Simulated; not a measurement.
The berkelium ion Bk+, configuration [Rn] 5f9 7s1 (the NIST ground configuration). Method: scalar-relativistic Kohn-Sham, BLYP, spin-polarised, spherical densities, point nucleus; open shells are filled with parallel spins first (spin-orbit coupling, left out, can overturn this in heavy ions); computed with a radial shooting solver on a logarithmic mesh with Libxc functionals.

Radial electron density D(r) = 4 pi r^2 rho(r):

r (bohr),D(r) (e/bohr),spin D(r)
0.002979,93.49,0.00179
0.003496,105.7,0.00193
0.004102,117.4,0.00201
0.004814,127.9,0.00200
0.005649,136.1,0.00187
0.006576,141.1,0.00163
0.007717,142.8,0.00123
0.009056,140.8,0.000734
0.01063,135.7,0.000195
0.01247,129.5,-0.000259
0.01464,124.9,-0.000471
0.01718,125.0,-0.000290
0.02016,132.5,0.000340
0.02365,147.6,0.00128
0.02776,167.2,0.00211
0.03257,185.1,0.00227
0.03792,193.6,0.00148
0.0445,189.4,0.000332
0.05222,174.1,0.00166
0.06128,158.1,0.0116
0.07191,153.9,0.0403
0.08439,165.9,0.102
0.09904,183.5,0.215
0.1162,187.1,0.396
0.1364,167.1,0.651
0.16,136.1,0.949
0.1863,119.3,1.19
0.2187,125.2,1.27
0.2566,138.1,1.05
0.3011,131.9,0.573
0.3534,102.2,0.106
0.4147,69.07,0.0376
0.4866,51.06,0.651
0.5711,47.12,1.91
0.6701,44.79,3.41
0.7864,37.59,4.56
0.9229,28.28,4.94
1.074,21.17,4.54
1.261,16.02,3.55
1.48,11.92,2.40
1.736,8.140,1.46
2.038,4.931,0.878
2.391,2.691,0.618
2.806,1.406,0.518
3.293,0.7595,0.440
3.864,0.4258,0.328
4.535,0.2258,0.200
5.279,0.1064,0.0994
6.195,0.03836,0.0367
7.27,0.01037,0.0100
8.531,0.002006,0.00195
10.01,0.0002631,0.000256

D(r) has 4 maxima, at r = 0.00766, 0.0392, 0.110, 0.269 bohr, and minima at 0.0159, 0.0691, 0.192 bohr, inside which lie 1.83, 10.76, 30.16 electrons.

Time and hardware: the run behind this took 0.37 s of wall time on one thread (processor not recorded).
